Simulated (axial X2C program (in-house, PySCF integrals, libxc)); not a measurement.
**What spin–orbit coupling does to LvH**

All values were computed with an in-house relativistic program for diatomic molecules. Spin-free means the one-electron spin-free X2C Hamiltonian; two-component (2c) means X2C with spin–orbit coupling and atomic mean-field two-electron Coulomb and Gaunt terms, so the difference of the two also holds small scalar two-electron terms. Basis: Lv dyall-cv3z [14s16p11d8f1g], H dyall-v3z [6s2p1d] (cores contracted in-house); Gaussian nuclei, density fitting, unrestricted open shells. Masses: Lv 293 u (mass number), H 1.008 u.

Spin-free state: M_S = 1/2, Λ = 1 (beyond evenly filled blocks: π+α, π+β, π-α); fragments Lv + H.

| level | Re (Å) | ωe (cm⁻¹) | De (eV) | μ (D) |
| --- | --- | --- | --- | --- |
| PBE0 | 1.849 | 1861.4 | 2.419 | -0.99 |
| PBE50 | 1.832 | 1921.9 | 2.300 | -1.01 |

Dipoles are positive if H is the positive end.

Q: Within this multiplet, which Ω should lie lowest by the rule for regular and inverted multiplets?

A: The open π shell holds three electrons, one hole, so the multiplet is inverted: Ω = Λ + 1/2 = 3/2. The PBE0 2c search agrees.

Two-component determinant lowest at the distance of the search:

Ω = 3/2 (⟨Sz⟩ = 0.53, ⟨Lz⟩ = 0.97 at PBE0); fragments Lv + H.

```csv
level,Re (Å),ωe (cm⁻¹),De (eV),μ (D)
PBE0,2.015,1386.8,1.802,-2.63
PBE50,1.999,1428.3,1.663,-2.79
```

Q: From the two tables, how do the constants change at the PBE0 level (2c against spin-free)?

A: At the PBE0 level Re rises by 0.166 Å and ωe goes down by 474.6 cm⁻¹; De changes by -0.617 eV.

The state is one determinant whose occupation by symmetry is held fixed; it was picked as the lowest of a PBE0 search that is not exhaustive. De is counted from the lowest determinant-based energies of the atoms at the same level, without counterpoise correction. Density functionals use the spin component along the axis (collinear). The functionals have no current-density term, which raises determinants with orbital currents, atoms included.

Run times: 4 timed runs behind this (inputs of 2 atoms) took 8.2 to 12 s of wall time each, on one thread of Intel Xeon at 2.3 GHz. The hosts were shared, so the times are rough.
